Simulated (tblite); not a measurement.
Question: Give a GFN2-xTB geometry of `[CH2]NC(=O)CC(Cl)(Cl)Cl` [radical]. (Doublet state.)

Answer: 
```xyz
14
C4H5Cl3NO angstrom
C     -2.6487    0.4183    0.6921
N     -1.5544   -0.1708    0.1556
C     -0.2823    0.3386    0.2487
O     -0.0273    1.3731    0.8275
C      0.7411   -0.5577   -0.4604
C      2.1539   -0.0126   -0.3684
Cl     3.2604   -1.1261   -1.2226
Cl     2.6813    0.1051    1.3191
Cl     2.2721    1.5804   -1.1357
H     -3.6044   -0.0453    0.5731
H     -2.5112    1.3383    1.2212
H     -1.6864   -1.0405   -0.3443
H      0.7284   -1.5543   -0.0100
H      0.4768   -0.6471   -1.5179
```

Any rigid rotation of these coordinates is as good. Atoms count from 1 in this order. C3 (carbon bonded to C, N and O) is planar (angles 125.4°, 122.9° and 111.7°, sum 360.0°, 0.00 Å off the plane of its three neighbours). Of the pairs four or more bonds apart, O4···H11 is among the closest relative to their van der Waals radii: 2.52 Å, 92 % of the sum of Bondi's values. C1 (carbon bonded to N and 2 H) is planar (angles 122.9°, 119.3° and 117.8°, sum 360.0°, 0.00 Å off the plane of its three neighbours). N2 (nitrogen bonded to 2 C and H) is planar (angles 124.1°, 118.2° and 117.7°, sum 360.0°, 0.00 Å off the plane of its three neighbours).

Bonds between heavy atoms (Å): C1–N2 1.354, N2–C3 1.374, C3=O4 1.213, C3–C5 1.534, C5–C6 1.517, C6–Cl7 1.787, C6–Cl8 1.772, C6–Cl9 1.772.

Structure optimised with GFN2-xTB, isolated species. This method treats the open shell by occupation alone, without spin polarisation.

Point group: Cs (tolerance 0.08 Å). Its GFN2-xTB frequencies are all real (lowest 22 cm⁻¹). Torsions: H–C1–N2–C3 180° and 0°, C1–N2–C3–O4 0°, N2–C3–C5–C6 180°. 2 starts were optimised and ended at 0.00 and 0.05 kcal/mol (GFN2-xTB); the lowest of these is shown.

One conformer stands for the species.

These are computed values.

Wall times with 14 atoms in the input: GFN2-xTB geometry optimisation, 0.26 s; GFN2-xTB harmonic vibrations run, 0.53 s. They ran on one thread of Arm Neoverse V2. The times give a sense of scale, and aren't a controlled comparison. The hosts were shared, so the times are rough.
